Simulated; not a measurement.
`C[SiH](F)[SiH2]O` → `C[SiH2]F` + `O[SiH]` at 500 K and 1 bar (silylene formation by 1,1-elimination).

Program: an electronic-structure code. Geometries: PBE0-D4/def2-TZVP. ΔE: electronic, gas phase. CCSD(T)/CBS is the MP2 limit (def2-TZVPP, def2-QZVPP) plus CCSD(T) − MP2 in def2-TZVPP, frozen cores. This one scheme is used for every species. Each species was taken in one conformer, which may not be the lowest.

| species | CCSD(T)/CBS energy (Eh) | H − E (kJ/mol) | S (J/(mol·K)) |
| --- | --- | --- | --- |
| `C[SiH](F)[SiH2]O` | -795.50494 | 265.7 | 461.1 |
| `C[SiH2]F` | -430.00374 | 180.6 | 331.4 |
| `O[SiH]` | -365.43832 | 75.8 | 267.5 |

H − E and S are ideal-gas, rigid-rotor, harmonic terms from PBE0-D4/def2-TZVP, for one conformer and one mirror image of each species. 1 Eh = 2625.50 kJ/mol, R = 8.31446 J/(mol·K).

Task: By hand: ΔE, ΔH, ΔS and ΔG.

Result: ΔE = (-430.00374) + (-365.43832) − (-795.50494) = 0.06288 Eh = 165.1 kJ/mol. Δ(H − E) = 180.6 + 75.8 − 265.7 = -9.3, so ΔH = 155.8 kJ/mol. ΔS = 331.4 + 267.5 − 461.1 = 137.8 J/(mol·K). ΔG = 155.8 − 500 × (137.8)/1000 = 86.9 kJ/mol.

Task: By hand: the equilibrium constant, and the temperature at which ΔG would vanish if ΔH and ΔS stayed fixed.

Result: log₁₀ K = −ΔG/(RT ln 10) = -9.1. ΔG = 0 at ΔH/ΔS = 1131 K.

The number of gas molecules changes by +1, which sets the sign of ΔS. A doubt of 5 kJ/mol in ΔE shifts log₁₀ K by 0.5 here. Other conformers and mirror images would add mixing entropy, several J/(mol·K) or more a flexible species. Modes under 60 cm⁻¹, often nearly free rotors, make the harmonic entropy too high. These are equilibria of isolated gas molecules and say nothing of rates. Largest T1 diagnostic: 0.016 (customary marks: 0.02 for closed shells, 0.045 for open ones).

Wall-clock times of runs on species here (4 to 12 atoms): CCSD(T)/def2-TZVPP single point (3 runs), 1 s to 7.3 min each on 2 to 4 threads, plus one NVIDIA H100 GPU for one of the runs; CCSD(T)/def2-QZVPP single point, 8.5 s on 4 threads; PBE0-D4/def2-TZVP relaxation (3 runs), 2.1 to 82 s each on 2 to 4 threads; PBE0-D4/def2-TZVP vibrational analysis (3 runs), 6 s to 11 min each on 2 to 4 threads. They ran on AMD EPYC 7R13 or Arm Neoverse V2 (where recorded). Some hosts and some GPUs were shared with other jobs. The program was a development build.
